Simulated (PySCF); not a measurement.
PySCF job for C3H5O, SMILES OC(C)=[CH], multiplicity 2, PBE/def2-TZVPD. Geometry: B3LYP-D3(BJ)/def2-SVP. The isomer is the one that the SMILES or the coordinates give; other isomers of the formula were not compared. One conformer was computed; it need not be the lowest.

```python
import numpy as np
from pyscf import gto, scf, dft, lo
from pyscf.data import radii
from pyscf.prop.polarizability import uks as pol

mol = gto.M(
    atom='''
    C     1.18786011   -0.87450630    0.00000000
    C     0.11369543   -0.09853299    0.00000000
    C     0.15264016    1.40116292   -0.00000000
    O    -1.18169937   -0.55820574    0.00000000
    H     1.46108490   -1.92715335    0.00000000
    H     1.18569164    1.77096341   -0.00000000
    H    -0.37272392    1.78938742   -0.88814419
    H    -0.37272391    1.78938743    0.88814419
    H    -1.17290796   -1.52568079    0.00000000
    ''',
    basis='def2-TZVPD',
    charge=0,
    spin=1,
    max_memory=1600,
    verbose=4,
)
mf = dft.UKS(mol, xc='pbe').density_fit(auxbasis='def2-universal-jkfit')
mf.grids.level = 3
mf.conv_tol = 1e-10
mf.max_cycle = 100
mf.kernel()
fine, coarse = mf.grids, dft.Grids(mol).set(level=1).build(with_non0tab=True)
for _ in range(3):  # follow internal instabilities
    mf.grids = coarse
    mo, _, stable, _ = mf.stability(return_status=True, nroots=4)
    mf.grids = fine
    if stable:
        break
    mf.kernel(mf.make_rdm1(mo, mf.mo_occ))
mf.analyze()

# [left out here: the lines that compute and print the populations, bond orders and multipoles]
```

Output:

```
PySCF version 2.14.0

[INPUT] verbose = 4
[INPUT] num. atoms = 9
[INPUT] num. electrons = 31
[INPUT] charge = 0
[INPUT] spin (= nelec alpha-beta = 2S) = 1
[INPUT] symmetry False subgroup None
[INPUT] Mole.unit = angstrom
[INPUT] Symbol           X                Y                Z      unit          X                Y                Z       unit  Magmom
[INPUT]  1 C      1.187860110000  -0.874506300000   0.000000000000 AA    2.244730282196  -1.652577401207   0.000000000000 Bohr   0.0
[INPUT]  2 C      0.113695430000  -0.098532990000   0.000000000000 AA    0.214853224315  -0.186200365335   0.000000000000 Bohr   0.0
[INPUT]  3 C      0.152640160000   1.401162920000   0.000000000000 AA    0.288448098010   2.647814174696   0.000000000000 Bohr   0.0
[INPUT]  4 O     -1.181699370000  -0.558205740000   0.000000000000 AA   -2.233088170871  -1.054855969760   0.000000000000 Bohr   0.0
[INPUT]  5 H      1.461084900000  -1.927153350000   0.000000000000 AA    2.761050305738  -3.641792031538   0.000000000000 Bohr   0.0
[INPUT]  6 H      1.185691640000   1.770963410000   0.000000000000 AA    2.240632467786   3.346635821526   0.000000000000 Bohr   0.0
[INPUT]  7 H     -0.372723920000   1.789387420000  -0.888144190000 AA   -0.704346128874   3.381452154542  -1.678349278224 Bohr   0.0
[INPUT]  8 H     -0.372723910000   1.789387430000   0.888144190000 AA   -0.704346109977   3.381452173439   1.678349278224 Bohr   0.0
[INPUT]  9 H     -1.172907960000  -1.525680790000   0.000000000000 AA   -2.216474813722  -2.883118846610   0.000000000000 Bohr   0.0

nuclear repulsion = 112.117279794544
number of shells = 78
number of NR pGTOs = 266
number of NR cGTOs = 196
basis = def2-TZVPD
ecp = {}


[settings echo left out]
init E= -192.537642392048
  alpha nocc = 16  HOMO = -0.232157316635988  LUMO = -0.0610615631026477
  beta  nocc = 15  HOMO = -0.277000527240709  LUMO = -0.232157316636002

WARN: HOMO -0.232157316635988 >= LUMO -0.232157316636002

[...]
spin_pop of  8 H 3py       0.00000
spin_pop of  8 H 3pz      -0.00001
 ** Mulliken Spin Density (per atom)  **
spin density of  0 C =      0.99597
spin density of  1 C =     -0.07400
spin density of  2 C =      0.02470
spin density of  3 O =      0.06008
spin density of  4 H =     -0.00392
spin density of  5 H =      0.00006
spin density of  6 H =     -0.00120
spin density of  7 H =     -0.00120
spin density of  8 H =     -0.00047
 ** Mulliken pop alpha/beta on meta-lowdin orthogonal AOs **
 ** Mulliken pop       alpha | beta **
pop of  0 C 1s        0.99992 | 0.99993
pop of  0 C 2s        0.61623 | 0.50162
pop of  0 C 3s        0.00271 | 0.00143
pop of  0 C 4s        0.00032 | 0.00032
pop of  0 C 5s        0.00013 | 0.00013
pop of  0 C 6s        0.00006 | 0.00005
pop of  0 C 2px       0.75976 | 0.21197
pop of  0 C 2py       0.63255 | 0.37531
pop of  0 C 2pz       0.60992 | 0.53759
pop of  0 C 3px       0.00361 | 0.00130
pop of  0 C 3py       0.00256 | 0.00191
pop of  0 C 3pz       0.00140 | 0.00136
pop of  0 C 4px       0.00067 | 0.00053
pop of  0 C 4py       0.00038 | 0.00042
pop of  0 C 4pz       0.00014 | 0.00021
pop of  0 C 3dxy      0.00057 | 0.00119
pop of  0 C 3dyz      0.00008 | 0.00004
pop of  0 C 3dz^2     0.00097 | 0.00040
pop of  0 C 3dxz      0.00023 | 0.00072
pop of  0 C 3dx2-y2    0.00070 | 0.00107
pop of  0 C 4dxy      0.00014 | 0.00015
pop of  0 C 4dyz      0.00014 | 0.00015
pop of  0 C 4dz^2     0.00009 | 0.00009
pop of  0 C 4dxz      0.00016 | 0.00012
pop of  0 C 4dx2-y2    0.00042 | 0.00028
pop of  0 C 5dxy      0.00028 | 0.00023
pop of  0 C 5dyz      0.00008 | 0.00008
pop of  0 C 5dz^2     0.00009 | 0.00007
pop of  0 C 5dxz      0.00029 | 0.00025
pop of  0 C 5dx2-y2    0.00061 | 0.00027
pop of  0 C 4f-3      0.00027 | 0.00020
pop of  0 C 4f-2      0.00006 | 0.00018
pop of  0 C 4f-1      0.00028 | 0.00019
pop of  0 C 4f+0      0.00017 | 0.00006
pop of  0 C 4f+1      0.00019 | 0.00009
pop of  0 C 4f+2      0.00002 | 0.00004
pop of  0 C 4f+3      0.00018 | 0.00043
pop of  1 C 1s        0.99993 | 0.99993
pop of  1 C 2s        0.45851 | 0.46307
pop of  1 C 3s        0.00213 | 0.00204
pop of  1 C 4s        0.00045 | 0.00043
pop of  1 C 5s        0.00035 | 0.00035
pop of  1 C 6s        0.00014 | 0.00014
pop of  1 C 2px       0.41915 | 0.43171
pop of  1 C 2py       0.50219 | 0.50474
pop of  1 C 2pz       0.46693 | 0.52331
pop of  1 C 3px       0.00357 | 0.00271
pop of  1 C 3py       0.00165 | 0.00163
pop of  1 C 3pz       0.00066 | 0.00074
pop of  1 C 4px       0.00061 | 0.00049
pop of  1 C 4py       0.00033 | 0.00032
pop of  1 C 4pz       0.00010 | 0.00008
pop of  1 C 3dxy      0.00095 | 0.00084
pop of  1 C 3dyz      0.00042 | 0.00042
pop of  1 C 3dz^2     0.00099 | 0.00087
pop of  1 C 3dxz      0.00225 | 0.00248
pop of  1 C 3dx2-y2    0.00110 | 0.00085
pop of  1 C 4dxy      0.00051 | 0.00049
pop of  1 C 4dyz      0.00009 | 0.00008
pop of  1 C 4dz^2     0.00005 | 0.00004
pop of  1 C 4dxz      0.00013 | 0.00015
pop of  1 C 4dx2-y2    0.00017 | 0.00019
pop of  1 C 5dxy      0.00049 | 0.00046
pop of  1 C 5dyz      0.00008 | 0.00008
pop of  1 C 5dz^2     0.00011 | 0.00011
pop of  1 C 5dxz      0.00051 | 0.00050
pop of  1 C 5dx2-y2    0.00089 | 0.00025
pop of  1 C 4f-3      0.00036 | 0.00039
pop of  1 C 4f-2      0.00002 | 0.00001
pop of  1 C 4f-1      0.00032 | 0.00027
pop of  1 C 4f+0      0.00024 | 0.00023
pop of  1 C 4f+1      0.00030 | 0.00027
pop of  1 C 4f+2      0.00001 | 0.00001
pop of  1 C 4f+3      0.00010 | 0.00010
pop of  2 C 1s        0.99992 | 0.99992
pop of  2 C 2s        0.51915 | 0.51343
pop of  2 C 3s        0.00124 | 0.00122
pop of  2 C 4s        0.00061 | 0.00046
pop of  2 C 5s        0.00014 | 0.00007
pop of  2 C 6s        0.00011 | 0.00009
pop of  2 C 2px       0.57266 | 0.56887
pop of  2 C 2py       0.51540 | 0.50247
pop of  2 C 2pz       0.56910 | 0.56806
pop of  2 C 3px       0.00152 | 0.00131
pop of  2 C 3py       0.00113 | 0.00111
pop of  2 C 3pz       0.00075 | 0.00075
pop of  2 C 4px       0.00009 | 0.00005
pop of  2 C 4py       0.00040 | 0.00038
pop of  2 C 4pz       0.00004 | 0.00004
pop of  2 C 3dxy      0.00053 | 0.00019
pop of  2 C 3dyz      0.00025 | 0.00032
pop of  2 C 3dz^2     0.00043 | 0.00042
pop of  2 C 3dxz      0.00055 | 0.00055
pop of  2 C 3dx2-y2    0.00071 | 0.00066
pop of  2 C 4dxy      0.00061 | 0.00047
pop of  2 C 4dyz      0.00006 | 0.00006
pop of  2 C 4dz^2     0.00018 | 0.00011
pop of  2 C 4dxz      0.00024 | 0.00025
pop of  2 C 4dx2-y2    0.00008 | 0.00008
pop of  2 C 5dxy      0.00023 | 0.00008
pop of  2 C 5dyz      0.00008 | 0.00012
pop of  2 C 5dz^2     0.00006 | 0.00005
pop of  2 C 5dxz      0.00021 | 0.00022
pop of  2 C 5dx2-y2    0.00017 | 0.00015
pop of  2 C 4f-3      0.00037 | 0.00034
pop of  2 C 4f-2      0.00006 | 0.00007
pop of  2 C 4f-1      0.00020 | 0.00020
pop of  2 C 4f+0      0.00001 | 0.00001
pop of  2 C 4f+1      0.00044 | 0.00044
pop of  2 C 4f+2      0.00001 | 0.00001
pop of  2 C 4f+3      0.00006 | 0.00005
pop of  3 O 1s        0.99996 | 0.99996
pop of  3 O 2s        0.81648 | 0.81489
pop of  3 O 3s        0.00215 | 0.00220
pop of  3 O 4s        0.00060 | 0.00037
pop of  3 O 5s        0.00025 | 0.00021
pop of  3 O 6s        0.00010 | 0.00009
pop of  3 O 2px       0.77831 | 0.71445
pop of  3 O 2py       0.71996 | 0.71566
pop of  3 O 2pz       0.92076 | 0.93091
pop of  3 O 3px       0.00175 | 0.00152
pop of  3 O 3py       0.00229 | 0.00233
pop of  3 O 3pz       0.00121 | 0.00137
pop of  3 O 4px       0.00018 | 0.00015
pop of  3 O 4py       0.00032 | 0.00023
pop of  3 O 4pz       0.00026 | 0.00030
pop of  3 O 5px       0.00029 | 0.00016
pop of  3 O 5py       0.00024 | 0.00013
pop of  3 O 5pz       0.00031 | 0.00034
pop of  3 O 3dxy      0.00098 | 0.00099
pop of  3 O 3dyz      0.00045 | 0.00047
pop of  3 O 3dz^2     0.00164 | 0.00160
pop of  3 O 3dxz      0.00082 | 0.00079
pop of  3 O 3dx2-y2    0.00193 | 0.00194
pop of  3 O 4dxy      0.00015 | 0.00016
pop of  3 O 4dyz      0.00017 | 0.00017
pop of  3 O 4dz^2     0.00030 | 0.00030
pop of  3 O 4dxz      0.00006 | 0.00008
pop of  3 O 4dx2-y2    0.00012 | 0.00012
pop of  3 O 5dxy      0.00004 | 0.00005
pop of  3 O 5dyz      0.00007 | 0.00007
pop of  3 O 5dz^2     0.00009 | 0.00008
pop of  3 O 5dxz      0.00029 | 0.00038
pop of  3 O 5dx2-y2    0.00020 | 0.00020
pop of  3 O 4f-3      0.00022 | 0.00020
pop of  3 O 4f-2      0.00002 | 0.00002
pop of  3 O 4f-1      0.00014 | 0.00013
pop of  3 O 4f+0      0.00008 | 0.00007
pop of  3 O 4f+1      0.00008 | 0.00007
pop of  3 O 4f+2      0.00000 | 0.00000
pop of  3 O 4f+3      0.00002 | 0.00002
pop of  4 H 1s        0.42095 | 0.42754
pop of  4 H 2s        0.00232 | 0.00207
pop of  4 H 3s        0.00146 | 0.00139
pop of  4 H 2px       0.00130 | 0.00018
pop of  4 H 2py       0.00073 | 0.00048
pop of  4 H 2pz       0.00070 | 0.00073
pop of  4 H 3px       0.00065 | 0.00025
pop of  4 H 3py       0.00075 | 0.00012
pop of  4 H 3pz       0.00035 | 0.00036
pop of  5 H 1s        0.42774 | 0.42855
pop of  5 H 2s        0.00194 | 0.00167
pop of  5 H 3s        0.00122 | 0.00119
pop of  5 H 2px       0.00042 | 0.00029
pop of  5 H 2py       0.00032 | 0.00016
pop of  5 H 2pz       0.00004 | 0.00003
pop of  5 H 3px       0.00020 | 0.00006
pop of  5 H 3py       0.00045 | 0.00032
pop of  5 H 3pz       0.00024 | 0.00023
pop of  6 H 1s        0.42907 | 0.43029
pop of  6 H 2s        0.00175 | 0.00176
pop of  6 H 3s        0.00121 | 0.00122
pop of  6 H 2px       0.00014 | 0.00014
pop of  6 H 2py       0.00018 | 0.00016
pop of  6 H 2pz       0.00022 | 0.00021
pop of  6 H 3px       0.00034 | 0.00033
pop of  6 H 3py       0.00033 | 0.00033
pop of  6 H 3pz       0.00012 | 0.00012
pop of  7 H 1s        0.42907 | 0.43029
pop of  7 H 2s        0.00175 | 0.00176
pop of  7 H 3s        0.00121 | 0.00122
pop of  7 H 2px       0.00014 | 0.00014
pop of  7 H 2py       0.00018 | 0.00016
pop of  7 H 2pz       0.00022 | 0.00021
pop of  7 H 3px       0.00034 | 0.00033
pop of  7 H 3py       0.00033 | 0.00033
pop of  7 H 3pz       0.00012 | 0.00012
pop of  8 H 1s        0.31678 | 0.31748
pop of  8 H 2s        0.00376 | 0.00345
pop of  8 H 3s        0.00305 | 0.00295
pop of  8 H 2px       0.00075 | 0.00081
pop of  8 H 2py       0.00064 | 0.00065
pop of  8 H 2pz       0.00132 | 0.00141
pop of  8 H 3px       0.00056 | 0.00058
pop of  8 H 3py       0.00031 | 0.00031
pop of  8 H 3pz       0.00008 | 0.00009
In total            16.00000 | 15.00000
 [note: PySCF takes these on meta-Lowdin orbitals]
 ** Mulliken atomic charges   ( Nelec_alpha | Nelec_beta ) **
charge of  0C =     -0.27677  (     3.63637      2.64040 )
charge of  1C =      0.19241  (     2.86679      2.94079 )
charge of  2C =     -0.35089  (     3.18779      3.16310 )
charge of  3O =     -0.44651  (     4.25330      4.19322 )
charge of  4H =      0.13767  (     0.42920      0.43312 )
charge of  5H =      0.13492  (     0.43257      0.43251 )
charge of  6H =      0.13208  (     0.43336      0.43456 )
charge of  7H =      0.13208  (     0.43336      0.43456 )
charge of  8H =      0.34502  (     0.32725      0.32773 )
Dipole moment(X, Y, Z, Debye): -0.23186, -0.70933,  0.00000
Mulliken charges [-0.5497  0.5955 -0.7571 -0.3912  0.1882  0.2011  0.2114  0.2114  0.2904] spin [ 0.985  -0.1206  0.0673  0.0579  0.0239 -0.003  -0.0014 -0.0014 -0.0075]
lowdin charges [ 0.1626 -0.5371 -0.0571  0.0423  0.0295  0.0825  0.0877  0.0877  0.102 ] spin [0.7413 0.0946 0.0291 0.0591 0.0635 0.0063 0.0011 0.0011 0.0038]
meta_lowdin charges [-0.2768  0.1924 -0.3509 -0.4465  0.1377  0.1349  0.1321  0.1321  0.345 ] spin [ 9.96e-01 -7.40e-02  2.47e-02  6.01e-02 -3.90e-03  1.00e-04 -1.20e-03
 -1.20e-03 -5.00e-04]
bond order C1-C2: Mayer 1.561, Wiberg (Lowdin) 2.045
bond order C1-C3: Mayer 0.103, Wiberg (Lowdin) 0.365
bond order C2-C3: Mayer 0.834, Wiberg (Lowdin) 1.301
bond order C1-O4: Mayer 0.128, Wiberg (Lowdin) 0.454
bond order C2-O4: Mayer 0.965, Wiberg (Lowdin) 1.904
bond order C3-O4: Mayer 0.045, Wiberg (Lowdin) 0.312
bond order C1-H5: Mayer 1.103, Wiberg (Lowdin) 0.993
bond order C2-H5: Mayer -0.047, Wiberg (Lowdin) 0.256
bond order C2-H6: Mayer -0.017, Wiberg (Lowdin) 0.168
bond order C3-H6: Mayer 1.002, Wiberg (Lowdin) 0.853
bond order C2-H7: Mayer 0.022, Wiberg (Lowdin) 0.172
bond order C3-H7: Mayer 0.942, Wiberg (Lowdin) 0.848
bond order H6-H7: Mayer 0.043, Wiberg (Lowdin) 0.108
bond order C2-H8: Mayer 0.022, Wiberg (Lowdin) 0.172
bond order C3-H8: Mayer 0.942, Wiberg (Lowdin) 0.848
bond order H6-H8: Mayer 0.043, Wiberg (Lowdin) 0.108
bond order H7-H8: Mayer 0.040, Wiberg (Lowdin) 0.109
bond order C2-H9: Mayer 0.023, Wiberg (Lowdin) 0.186
bond order O4-H9: Mayer 0.874, Wiberg (Lowdin) 1.093
dipole / D [-0.2319 -0.7093  0.    ] traceless quadrupole (Buckingham) / D A [[-4.4104  1.8874  0.    ]
 [ 1.8874  7.6536  0.    ]
 [ 0.      0.     -3.2433]]
ESP charges [-0.4652  0.396  -0.5663 -0.4941  0.2057  0.1901  0.1799  0.1799  0.374 ]
Isotropic polarizability 46.8222489063
Polarizability anisotropy 16.8285802162
 [note: PySCF takes this from the diagonal elements only; the tensor also has xy = -5.46 bohr^3 in this frame, so the rotation-invariant anisotropy is larger]
```

The run converged.

Cost: roughly 5 core-minutes.
